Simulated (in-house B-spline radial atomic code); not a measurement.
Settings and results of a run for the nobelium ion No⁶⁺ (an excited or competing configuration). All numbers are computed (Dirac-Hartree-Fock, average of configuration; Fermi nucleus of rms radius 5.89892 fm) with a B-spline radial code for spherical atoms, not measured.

Command:
```bash
python run_scf.py task.json out
```
Settings (nuclear radius in fm, mass in u):
```
Z                102
configuration    [Xe] 4f14 5d10 5f10 6s2 6p5 10g1
hamiltonian      dirac
method           hf
spin_polarised   False
nucleus          fermi
rms_radius       5.89892
atomic_mass      259.101
speed_of_light   137.035999084
```

Output (hartree, bohr):
```
 radial grid: 80 intervals, B-splines of order 8, outer radius 60 bohr

 iter        energy (Eh)    residual
    1      -36692.986865    2.65e+00
    2      -36719.447023    7.29e-01
    3      -36728.087101    2.20e-01
    4      -36728.725017    7.78e-02
    5      -36728.791040    2.20e-02
    6      -36728.798774    7.84e-03
    7      -36728.799736    6.00e-04
    8      -36728.799747    1.69e-04
    9      -36728.799747    6.05e-06
   10      -36728.799747    7.38e-07

 total energy                    -36728.79975
 kinetic                           47936.4888
 electron-nucleus                 -97233.9402
 electron-electron                 12568.6517

 first-order corrections (not in the total)
   Gaunt                            61.6633
   retardation                      -6.4038
   frequency dependence             -1.6573
   self-energy                      54.0094
   Uehling                         -16.0270
   Wichmann-Kroll                    0.9474
   recoil                            0.0415

 orbital      occ     eigenvalue          <r>       <r^2>       <1/r>       r_max    small
 1s1/2      2.000     -5530.7011    0.0116198 0.000192865     149.405    0.006638  1.63e-01
 2s1/2      2.000     -1086.8766    0.0478281  0.00278765     38.7698     0.04112  3.92e-02
 2p1/2      2.000     -1051.4047    0.0381061  0.00187164     38.8078     0.02837  3.95e-02
 2p3/2      4.000      -812.8386    0.0497622  0.00302298     25.6999     0.03866  3.18e-02
 3s1/2      2.000      -289.4964     0.125241   0.0181328     13.9036      0.1169  1.37e-02
 3p1/2      2.000      -273.1896     0.116938   0.0161126     13.8224      0.1075  1.37e-02
 3p3/2      4.000      -216.2764     0.137682   0.0220902     10.3503      0.1275  1.14e-02
 3d3/2      4.000      -191.2159     0.118164   0.0164002      10.232     0.09738  1.13e-02
 3d5/2      6.000      -180.5299     0.124086   0.0179583     9.61477      0.1026  1.07e-02
 4s1/2      2.000       -82.6993     0.269866   0.0823763     5.94734      0.2591  5.14e-03
 4p1/2      2.000       -75.0470     0.266701   0.0811286     5.84074      0.2543  5.04e-03
 4p3/2      4.000       -59.2830     0.304875    0.105659     4.68471      0.2913  4.23e-03
 4d3/2      4.000       -47.3063     0.298261     0.10248     4.50563      0.2781  3.99e-03
 4d5/2      6.000       -44.5265     0.309229    0.109922     4.28788      0.2884  3.79e-03
 5s1/2      2.000       -22.8371     0.548834    0.336687     2.68192      0.5262  1.77e-03
 5p1/2      2.000       -19.5536     0.564723    0.358142     2.56943      0.5362  1.66e-03
 5p3/2      4.000       -15.4151     0.642341    0.462956     2.13854       0.608  1.36e-03
 4f5/2      6.000       -28.7526     0.291465   0.0985015     4.04231      0.2401  3.42e-03
 4f7/2      8.000       -27.9813      0.29667    0.101894       3.961      0.2446  3.34e-03
 5d3/2      4.000       -10.5133     0.695666     0.54844     1.92776      0.6402  1.15e-03
 5d5/2      6.000        -9.8823     0.721574    0.589671     1.84142      0.6629  1.07e-03
 5f5/2      4.286        -4.3761     0.897824    0.939009      1.4417      0.7552  6.96e-04
 5f7/2      5.714        -4.2715     0.916464    0.978343     1.40905      0.7693  6.70e-04
 6s1/2      2.000        -6.3435      1.15171     1.47583     1.18287       1.079  4.92e-04
 6p1/2      1.667        -5.1909      1.23397     1.69866     1.09524       1.146  4.35e-04
 6p3/2      3.333        -4.3171      1.41601     2.23069    0.920597       1.315  3.34e-04
 10g7/2     0.444        -0.2527      19.2123     418.161   0.0788433       22.52  8.73e-06
 10g9/2     0.556        -0.2529      19.1982     417.541   0.0789014        22.5  8.74e-06
```

Cost of the run: 1.8 s on 1 thread of AMD EPYC 9R45 96-Core Processor, with other jobs on the host.

For the Dirac Hamiltonian the kinetic term is c α·p + (β - 1)c².
